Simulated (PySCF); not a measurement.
## C₆ coefficients of unlike pairs at PBE

Calculated with PySCF 2.14 from the dipole response of each species, C₆(A,B) = (3/π) ∫ α_A(iu) α_B(iu) du, in atomic units, from isotropic polarisabilities. For ions this is the dispersion term alone; charge-induced terms of lower order in 1/R come first.

```
species                configuration                                                                          basis      relativity  α (bohr³)  C₆ (like pair)
     At  [Xe] 4f14 5d10 6s2 6p5 (2P)  x2c-TZVPPall with one added diffuse shell each of s, p, d, f type (12s8p7d4f)   spin-free X2C      40.94           513.6
   Co²⁺                [Ar] 3d7 (4F)                                                        dyall-av2z (16s12p7d2f)            none      3.565           10.03
    Ag⁺               [Kr] 4d10 (1S)                                      aug-cc-pwCVDZ-PP with ECP28MDF (6s6p5d3f)  core potential      9.436           52.27
     Fr                [Rn] 7s1 (2S)                                                     aug-cc-pVDZ-X2C (9s8p6d1f)   spin-free X2C      377.4            6676
```

Task: Estimate C₆ for Fr with Ag⁺.

Result: The integral gives 345.3. The combination rule 2 C_A C_B / (C_A α_B/α_A + C_B α_A/α_B) gives 309.1 and the geometric mean 590.7.

No spin-orbit coupling is included.

The other pairs:

| pair | C₆ |
| --- | --- |
| Ag⁺, Co²⁺ | 22.75 |
| Co²⁺, At | 64.90 |
| Ag⁺, At | 154.4 |
| Fr, At | 1359 |
| Fr, Co²⁺ | 136.3 |
